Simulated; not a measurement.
Reaction (formal exchange of groups at a B–C bond): `BC(B)O[SiH3]` + `CC[SiH2]F` → `B[SiH](F)CC` + `BCO[SiH3]`

Gas-phase electronic energies from the program, PBE0-D4/def2-TZVP geometries. CCSD(T)/CBS is the MP2 limit (def2-TZVPP, def2-QZVPP) plus CCSD(T) − MP2 in def2-TZVPP, frozen cores. This one scheme is used for every species. DFT in def2-TZVPP. One conformer a species, not always the lowest.

`BC(B)O[SiH3]`:

```xyz
13

B    -0.699    0.617    1.329
C     0.290    0.468    0.149
B     0.934    1.854   -0.125
O    -0.135   -0.223   -1.009
Si   -0.399   -1.845   -1.012
H    -0.297    1.040    2.370
H    -1.853    0.342    1.191
H     1.198    0.003    0.613
H     0.962    2.286   -1.237
H     1.418    2.457    0.784
H    -0.922   -2.188   -2.353
H    -1.371   -2.236    0.047
H     0.874   -2.575   -0.747
```

`CC[SiH2]F`:

Cartesian coordinates in Å:
```
C -1.405 -0.145 0.153
C -0.127 0.689 0.126
Si 1.406 -0.289 -0.259
F 1.601 -1.431 0.853
H -1.351 -0.929 0.912
H -2.280 0.470 0.376
H -1.583 -0.634 -0.808
H -0.200 1.485 -0.627
H 0.024 1.198 1.084
H 1.291 -0.978 -1.572
H 2.622 0.564 -0.238
```

`B[SiH](F)CC`:

```xyz
13

B     0.032    2.418   -0.903
Si    0.644    0.546   -0.527
F     0.948   -0.277   -1.880
C    -0.604   -0.429    0.472
C    -0.163   -1.863    0.758
H    -0.219    3.141    0.018
H    -0.098    2.869   -2.003
H     1.937    0.605    0.219
H    -0.771    0.120    1.406
H    -1.563   -0.423   -0.057
H    -0.917   -2.404    1.336
H     0.005   -2.418   -0.167
H     0.769   -1.885    1.327
```

`BCO[SiH3]`:

Z-matrix (Å, degrees):
```
C
O 1 1.414
B 1 1.547 2 115.4
H 1 1.106 2 111.1 3 122.6
H 1 1.106 2 111.1 3 -122.6
Si 2 1.643 1 121.8 3 -179.8
H 3 1.197 1 117.4 2 180.0
H 3 1.194 1 122.2 2 -0.0
H 6 1.491 2 110.8 1 59.7
H 6 1.481 2 106.7 1 179.9
H 6 1.491 2 110.8 1 -59.9
```

**Question.** Is it downhill or uphill in electronic energy at CCSD(T)/CBS, and by how much? (Best estimate.)

**Answer.** The calculation gave: Uphill: ΔE = +0.46 eV.

**Question.** What do these levels give: r2SCAN-D4, PBE0-D4, SCS-MP2/def2-TZVPP, CCSD/def2-TZVPP, SCS-MP2/def2-QZVPP, HF/CBS(def2)? (Estimate.)

**Answer.** Computed: r2SCAN-D4 0.49, PBE0-D4 0.45, SCS-MP2/def2-TZVPP 0.47, CCSD/def2-TZVPP 0.43, SCS-MP2/def2-QZVPP 0.48, HF/CBS(def2) 0.36 eV.

Largest T1 diagnostic among the species: 0.013.

The D4 term adds +0.03 eV with B3LYP and +0.02 eV with PBE0; it sums over pairs of atoms, weighted by their polarisabilities, and B3LYP, whose exchange is more repulsive, gets the larger term. In def2-TZVPP, CCSD(T) changes the Hartree–Fock value by +0.10 eV (the triples alone add +0.03 eV) and MP2 changes it by +0.17 eV.

B3LYP here is the variant with VWN-RPA as its local correlation; programs differ in this.

Wall times of runs on species here (11 to 13 atoms): PBE0-D4/def2-TZVPP single point (4 runs), 2.6 to 3 s each on 2 to 4 threads; r2SCAN-D4/def2-TZVPP single point (4 runs), 4.1 to 4.6 s each on 2 to 4 threads; MP2/def2-QZVPP single point (3 runs), 21 to 23 s each on 2 to 4 threads; CCSD(T)/def2-QZVPP single point, 43 s on one NVIDIA H100 GPU, with 2 threads; PBE0-D4/def2-TZVP vibrational analysis (2 runs), 1.7 to 2.1 min each on 2 threads, plus one NVIDIA H100 GPU for one of the runs; CCSD(T)/def2-TZVPP single point (4 runs), 7.5 s to 3.7 min each on 2 to 4 threads, plus one NVIDIA H100 GPU for one of the runs. They ran on various AMD EPYC, Arm Neoverse and Intel Xeon processors. The hosts and some GPUs were shared, and the program was a development build.
